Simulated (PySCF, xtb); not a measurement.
Al(H)(Cl)2(MeCN) (C₂H₄AlCl₂N), SMILES CC#N.[Cl][AlH][Cl] (of its parts, which are bonded in the computed structure), neutral, multiplicity 1.

Harmonic wavenumbers (cm⁻¹) from GFN2-xTB in xtb 6.7.1 at its own minimum, in rising order: 20, 28, 44, 114, 138, 174, 284, 371, 377, 447, 526, 555, 615, 981, 983, 1020, 1353, 1384, 1386, 1889, 2381, 3011, 3012, 3015.

### Question
What does B3LYP-D3(BJ)/def2-SVP run with PySCF give at its own minimum? (An estimate is asked for; the answer gives what the named calculation found.)

### Answer
15, 41, 62, 142, 190, 214, 336, 419, 422, 459, 544, 625, 688, 976, 1037, 1038, 1382, 1429, 1430, 1968, 2442, 3049, 3147, 3148. Paired by order, the mean absolute difference is 46 cm⁻¹ and the zero-point energies are 34.5 and 36.0 kcal/mol.
